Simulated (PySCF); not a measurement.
Al(F)3(OH2) (AlF3H2O), SMILES O.[F][Al]([F])[F] (of its parts, which are bonded in the computed structure), neutral, multiplicity 1. Geometry: PBE-D3(BJ)/def2-SVP.

All values below come from PBE-D3(BJ)/def2-SVP in PySCF.

Harmonic wavenumbers (cm⁻¹): 101, 145, 217, 229, 278, 280, 463, 543, 646, 666, 908, 925, 1557, 3628, 3718. Rotational constants (GHz): 3.568, 3.364, 3.009; symmetry number 1.

Question: Work out the zero-point energy and the ideal-gas rigid-rotor harmonic-oscillator thermochemistry at 298.15 K and 1 atm.

Answer: ZPE = ½ Σ hcν = ½ × 14302 cm⁻¹ = 20.45 kcal/mol. H − E(el) = 25.42 kcal/mol. Entropy in cal/(mol K): translation 39.78, rotation 26.59, vibration 15.45, total 81.82. G − E(el) = 1.02 kcal/mol. Cp = 24.18 cal/(mol K). Modes under 150 cm⁻¹ make the vibrational entropy uncertain.
